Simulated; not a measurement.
Input (CCSD(T)/aug-cc-pVDZ):

Input:
```yaml
crystal:
  periodic: [false, false, false]
  atoms:
    - {symbol: C, position_ang: [2.32459174, -0.53842230, 0.02234111]}
    - {symbol: C, position_ang: [0.94701840, 0.03594421, 0.36580575]}
    - {symbol: N, position_ang: [0.04595774, -0.14693872, -0.70372444]}
    - {symbol: C, position_ang: [-1.15488914, 0.56918781, -0.52438518]}
    - {symbol: C, position_ang: [-2.14648276, 0.02020338, 0.54446771]}
    - {symbol: H, position_ang: [2.22727826, -1.60390489, -0.20742304]}
    - {symbol: H, position_ang: [2.71819208, -0.04632750, -0.87227658]}
    - {symbol: H, position_ang: [3.04111092, -0.41855756, 0.84560901]}
    - {symbol: H, position_ang: [1.08857573, 1.12467750, 0.63846637]}
    - {symbol: H, position_ang: [0.65556798, -0.43013570, 1.35150870]}
    - {symbol: H, position_ang: [-0.99111549, 1.65331701, -0.23936956]}
    - {symbol: H, position_ang: [-1.71537784, 0.60038842, -1.47589014]}
    - {symbol: H, position_ang: [-1.68735729, 0.01900203, 1.53738679]}
    - {symbol: H, position_ang: [-2.41294536, -1.01341088, 0.29936444]}
    - {symbol: H, position_ang: [-3.06706246, 0.62204406, 0.59931855]}
basis:
  gaussian:
    orbitals: aug-cc-pVDZ
total_charge: -1
magnetization: {spin_polarized: false}
correlation: {method: ccsd_t, electrons: outside_noble_gas}
output: {forces: true}
```

End of the output:

```
cycle  12  -23.70487508 eV  change    5.2e-4 eV  update   2.9e-4
cycle  13  -23.70486660 eV  change    8.5e-6 eV  update   1.5e-4
cycle  14  -23.70476843 eV  change    9.8e-5 eV  update   1.0e-4
cycle  15  -23.70473450 eV  change    3.4e-5 eV  update   5.9e-5
cycle  16  -23.70476876 eV  change   -3.4e-5 eV  update   4.2e-5
cycle  17  -23.70478741 eV  change   -1.9e-5 eV  update   2.7e-5
cycle  18  -23.70479027 eV  change   -2.9e-6 eV  update   1.4e-5
cycle  19  -23.70478981 eV  change    4.6e-7 eV  update   8.2e-6
cycle  20  -23.70478865 eV  change    1.2e-6 eV  update   4.4e-6
cycle  21  -23.70478737 eV  change    1.3e-6 eV  update   2.3e-6
perturbative correction -0.89114292 eV, -0.0327488983 hartree
the calculation of the forces begins
0.95 GiB of device memory are held for the factors and their scratch space
Total energy: -5784.81437824 eV, -212.5880073122 hartree
Atom 0 at     2.324592    -0.538422     0.022341 Å, force    -0.090888     0.036674     0.003395 eV/Å
Atom 1 at     0.947018     0.035944     0.365806 Å, force     0.323929     0.048237     0.535604 eV/Å
Atom 2 at     0.045958    -0.146939    -0.703724 Å, force     0.168863    -0.527159    -0.828878 eV/Å
Atom 3 at    -1.154889     0.569188    -0.524385 Å, force    -0.533380     0.234100     0.158741 eV/Å
Atom 4 at    -2.146483     0.020203     0.544468 Å, force     0.157741     0.020705    -0.102998 eV/Å
Atom 5 at     2.227278    -1.603905    -0.207423 Å, force    -0.045759    -0.468399    -0.080468 eV/Å
Atom 6 at     2.718192    -0.046328    -0.872277 Å, force     0.173220     0.230433    -0.371863 eV/Å
Atom 7 at     3.041111    -0.418558     0.845609 Å, force     0.288653     0.062818     0.356034 eV/Å
Atom 8 at     1.088576     1.124677     0.638466 Å, force     0.002856     0.339544     0.024778 eV/Å
Atom 9 at     0.655568    -0.430136     1.351509 Å, force    -0.119501    -0.137730     0.221848 eV/Å
Atom 10 at    -0.991115     1.653317    -0.239370 Å, force     0.114269     0.311674     0.109326 eV/Å
Atom 11 at    -1.715378     0.600388    -1.475890 Å, force    -0.182453    -0.006031    -0.350201 eV/Å
Atom 12 at    -1.687357     0.019002     1.537387 Å, force     0.216372     0.013149     0.460650 eV/Å
Atom 13 at    -2.412945    -1.013411     0.299364 Å, force    -0.120204    -0.442532    -0.121403 eV/Å
Atom 14 at    -3.067062     0.622044     0.599319 Å, force    -0.353717     0.284516    -0.014565 eV/Å
Dipole moment:     0.053737     0.004565     0.380487 e Å
```

It need not be the lowest isomer of its formula. Whether it binds its extra electron was not tested at this geometry.
